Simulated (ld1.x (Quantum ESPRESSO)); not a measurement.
## PW91 PAW dataset for Np, non-relativistic all-electron reference.

The input file (ld1.x (Quantum ESPRESSO) 7.5):

```
&input
   title='Np', zed=93., rel=0, dft='PW91', iswitch=3,
   config='[Rn] 5f4 6d1.5 7s1.5 7p0',
   nld=4, rlderiv=3.80, eminld=-3.0, emaxld=5.0, deld=0.02
 /
 &inputp
   pseudotype=3, lpaw=.true., tm=.true., lloc=-2, rcloc=2.85,
   nlcc=.true., new_core_ps=.true., rcore=1.00,
   which_augfun='GAUSS', rmatch_augfun=1.40,
   file_pseudopw='Np.UPF', file_wfcaegen='ae.wfc', file_wfcncgen='nc.wfc', file_beta='beta', file_chi='chi', file_wfcusgen='us.wfc'
 /
8
7S  1  0   1.50   0.00  2.50  3.10  0.0
7S  1  0   0.00   2.55  2.50  3.10  0.0
7P  2  1   0.00   0.00  3.10  3.50  0.0
7P  2  1   0.00   4.65  3.10  3.50  0.0
6D  3  2   1.50   0.00  1.75  2.40  0.0
6D  3  2   0.00   0.15  1.75  2.40  0.0
5F  4  3   4.00   0.00  1.30  1.40  0.0
5F  4  3   0.00   0.15  1.30  1.40  0.0
 &test
   configts(1)='5f4 6d1.5 7s1.5 7p0'
 /
```

Command:

```bash
ld1.x < Np.in > Np.out
```

Resulting log (shortened: banner, matrices, multipoles, cross overlaps and the repeated all-electron block are left out):

```
[... start of the log left out ...]
      Wfc-us  6D rcutus= 2.381  Estimated cut-off energy=    20.42 Ry
      Wfc-us  5F rcutus= 1.408  Estimated cut-off energy=    79.33 Ry
      Wfc-us  5F rcutus= 1.408  Estimated cut-off energy=    83.55 Ry

     Required augmentation: GAUSS   radius:    1.400000
     Message from routine us2paw:
     GAUSS augmentation functions are ususally harder than BESSEL; use BESSEL instead unless you have discontinuity in local potential

     Estimated PAW energy = -902.506712 Ryd

     ------------------- End of pseudopotential generation -------------------

     Computing logarithmic derivative in   3.80444

       Warning: n=1, l=0 expected 0 nodes, found 1
       Setting wfc to zero for this iteration
       (This warning will only be printed once per wavefunction)

       Zero norm: self consistency problem; state:  3 (l=  0, j=0.0)

       Warning: n=4, l=3 expected 0 nodes, found 1
       Setting wfc to zero for this iteration
       (This warning will only be printed once per wavefunction)

       Zero norm: self consistency problem; state:  3 (l=  0, j=0.0)
       Zero norm: self consistency problem; state:  1 (l=  3, j=0.0)
       Zero norm: self consistency problem; state:  3 (l=  0, j=0.0)

 %%%%%%%%%%%%%%%%%%%%%%%%%%%%%%%%%%%%%%%%%%%%%%%%%%%%%%%%%%%%%%%%%%%%%%%%%%%%%%
     Error in routine new_paw_hamiltonian (1):
     negative rho
 %%%%%%%%%%%%%%%%%%%%%%%%%%%%%%%%%%%%%%%%%%%%%%%%%%%%%%%%%%%%%%%%%%%%%%%%%%%%%%

     stopping ...
```

The run stopped because the pseudo-density turned negative during the self-consistent test, most likely because a state had been found with a wrong node count and its wave set to zero before.

The run took about 0.9 s on one core of a shared server CPU.
